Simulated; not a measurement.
The numbers below are computed, except where a source is named.
All-electron atom: Pu85+ in [He] 2s2 2p5. Code: a radial shooting solver on a logarithmic mesh with Libxc functionals. Model: scalar-relativistic Kohn-Sham, PBEsol, spin-unpolarised, spherical densities, point nucleus. Some entries of the table are withheld. Estimate them.

orbital,occ.,eigenvalue (hartree),<r> (bohr),<r^2> (bohr^2)
1s,2,(1),(2),0.0002449
2s,2,-1171.691,(3),0.003534
2p,5,(4),(5),(6)

Answer. 
(1) 1s eigenvalue (hartree): -4846.213
(2) 1s <r> (bohr): 0.01318
(3) 2s <r> (bohr): 0.05452
(4) 2p eigenvalue (hartree): -1024.208
(5) 2p <r> (bohr): 0.05082
(6) 2p <r^2> (bohr^2): 0.003155

Time and hardware: the run behind this took 0.04 s of wall time on one thread (processor not recorded).
